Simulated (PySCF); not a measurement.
Species: C6H11S (doublet state).
Geometry (GFN2-xTB, Å), atoms numbered from 1 in this order:
```
atom  x, y, z in Å
C1    -2.191   -1.034    0.949
C2    -1.522   -0.385    0.010
C3    -1.863    1.006   -0.422
C4    -0.312   -0.993   -0.671
C5     0.927   -0.563    0.026
S6     1.704    0.897   -0.445
C7     3.192    0.818    0.598
H8    -1.933   -2.038    1.244
H9    -3.030   -0.589    1.458
H10   -2.625    1.441    0.218
H11   -0.975    1.638   -0.402
H12   -2.233    0.995   -1.448
H13   -0.275   -0.674   -1.715
H14   -0.382   -2.084   -0.631
H15    1.079   -0.865    1.050
H16    2.898    0.798    1.643
H17    3.774    1.710    0.390
H18    3.758   -0.072    0.343
```

The hyperfine couplings belong to this conformer and change with its torsions.

Identity: `C=C(C)C[CH]SC` [radical].

Computed, not measured: UKS B3LYP, pcH-1 on C H S, non-relativistic, mean-field spin-orbit, GIAO (PySCF 2.14.0). Isolated species at its GFN2-xTB geometry (one conformer only). Couplings are sensitive to structure, and on GFN2-xTB geometries they can be far from those on DFT ones. The SCF solution wasn't tested for stability.

(1) What is the g tensor, term by term?

(2) At 33.953 GHz, how far is the centre of the isotropic spectrum from where a free electron (g = 2.002319) resonates?

(3) What are the electron Larmor frequencies g μB B/h along the three axes at 1200 mT?

(4) In a frozen sample, at which fields do the three g values resonate at 9.5, 34, 94 and 263 GHz (hyperfine left aside), and which band first spreads them over more than twice a line width of 0.3 mT?

Results:

(1) 
```
                    Δg (ppt)      1      2      3
relativistic mass correction  -0.17  -0.17  -0.17
            gauge correction   0.01   0.02   0.02
   orbital Zeeman/spin–orbit  -0.27   1.60   5.47
                       total  -0.43   1.45   5.33
```

So g = 2.00189, 2.00377, 2.00765 and g_iso = 2.00443; the tensor is rhombic: the two nearest values differ by 33 % of g3 − g1. Axes: g2 points within 15° of the C5–S6 bond and g3 points within 6° of the S6–C7 bond.

(2) B = hν/(g μB) with μB/h = 13.99624 MHz/mT gives 1211.53 mT for the free electron and 1210.25 mT at g_iso, 1.28 mT lower.

(3) 33.6227, 33.6542, 33.7194 GHz for g1, g2 and g3, a range of 96.7 MHz.

(4) 
| band | GHz | B(g3) mT | B(g2) mT | B(g1) mT | spread mT |
| --- | --- | --- | --- | --- | --- |
| X | 9.5 | 338.08 | 338.74 | 339.06 | 0.97 |
| Q | 34.0 | 1209.99 | 1212.33 | 1213.46 | 3.48 |
| W | 94.0 | 3345.25 | 3351.73 | 3354.87 | 9.62 |
| J | 263.0 | 9359.59 | 9377.72 | 9386.50 | 26.91 |

The spread grows in proportion to the frequency. X band is the first where it exceeds 0.6 mT.

The Mulliken spin populations are largest on C5 (+0.82) and S6 (+0.17). The angles at C5 add up to 354.2°, so it is nearly planar; its axial dipolar tensor and the negative coupling of its proton fit spin in a p orbital normal to that plane.

The HOMO–LUMO gaps are 5.01 eV among the α and 5.29 eV among the β orbitals.

Run time: the PySCF run behind this (18 atoms in its input) took 3.3 min of wall time on one thread of Intel Xeon at 2.5 GHz, with a peak memory of 0.97 GiB. The host was shared with other jobs, which can slow a run.
